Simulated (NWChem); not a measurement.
System meant: BH₂SF₃; SMILES of its parts FB(F)F.S

Input file for NWChem:

```
start job
memory heap 200 mb stack 900 mb global 1100 mb
geometry units angstroms noautoz
  B     -0.001566     0.971136    -0.021137
  F      1.131613     1.087932    -0.683101
  F      0.013387     1.007430     1.299236
  F     -1.149236     1.093217    -0.657171
  S     -0.017410    -1.793638    -0.093900
  H      0.921588    -1.928307     0.866605
  H     -1.026604    -1.910376     0.795093
end
basis spherical
  * library def2-svp
end
dft
  xc xpbe96 cpbe96
  iterations 4
  mulliken
end
task dft energy
```

End of the output:

```
    Atom       Charge   Shell Charges
 -----------   ------   -------------------------------------------------------
    1 B    5     5.38   1.96  0.45  0.22  1.36  0.68  0.72
    2 F    9     8.93   1.98  0.98  0.70  3.21  2.06  0.01
    3 F    9     8.94   1.98  0.98  0.70  3.21  2.06  0.01
    4 F    9     8.93   1.98  0.98  0.70  3.21  2.06  0.01
    5 S   16    15.80   2.00  1.95  0.98  0.66  5.81  1.88  2.47  0.06
    6 H    1     1.00   0.62  0.31  0.08
    7 H    1     1.00   0.62  0.31  0.08

 center of mass
 --------------
 x =   0.00016207 y =   0.14807107 z =  -0.03063027

 moments of inertia (a.u.)
 ------------------
         838.927488148826           0.000000000000          -0.000000000000
           0.000000000000         364.609175676246           0.000000000000
          -0.000000000000           0.000000000000         840.985170609723

     Multipole analysis of the density
     ---------------------------------

     L   x y z        total         alpha         beta         nuclear
     -   - - -        -----         -----         ----         -------
     0   0 0 0     -0.000000    -25.000000    -25.000000     50.000000

     1   1 0 0     -0.003365     -0.001683     -0.001683     -0.000000
     1   0 1 0     -0.703810     -0.351905     -0.351905      0.000000
     1   0 0 1      0.475955      0.237977      0.237977     -0.000000

     2   2 0 0    -24.880776    -57.638288    -57.638288     90.395800
     2   1 1 0      0.005173     -0.010379     -0.010379      0.025932
     2   1 0 1      0.008054     -0.001881     -0.001881      0.011815
     2   0 2 0    -23.965128   -180.008083   -180.008083    336.051038
     2   0 1 1     -1.994686      1.840049      1.840049     -5.674785
     2   0 0 2    -25.771941    -57.137123    -57.137123     88.502304

 ------------------------------------------------------------------------
 dft energy failed                                                                                  0
 ------------------------------------------------------------------------
 ------------------------------------------------------------------------
  current input line :
    20: task dft energy
 ------------------------------------------------------------------------
 ------------------------------------------------------------------------
 This type of error is most commonly associated with calculations not reaching convergence criteria
 ------------------------------------------------------------------------
 For more information see the NWChem manual at https://nwchemgit.github.io

0:dft energy failed:Received an Error in Communication
```

Q: Find the fault in this run and fix the input.

A: The run did not converge; its last values are not results. Cause: the SCF was allowed too few iterations. This input runs:
```
start job
memory heap 200 mb stack 900 mb global 1100 mb
geometry units angstroms noautoz
  B     -0.001566     0.971136    -0.021137
  F      1.131613     1.087932    -0.683101
  F      0.013387     1.007430     1.299236
  F     -1.149236     1.093217    -0.657171
  S     -0.017410    -1.793638    -0.093900
  H      0.921588    -1.928307     0.866605
  H     -1.026604    -1.910376     0.795093
end
basis spherical
  B library def2-svp
  F library def2-svp
  S library def2-svp
  H library def2-svp
end
dft
  xc xpbe96 cpbe96
  iterations 150
  mulliken
end
task dft energy
```
It converges to -723.08075 Ha (PBE/def2-SVP).
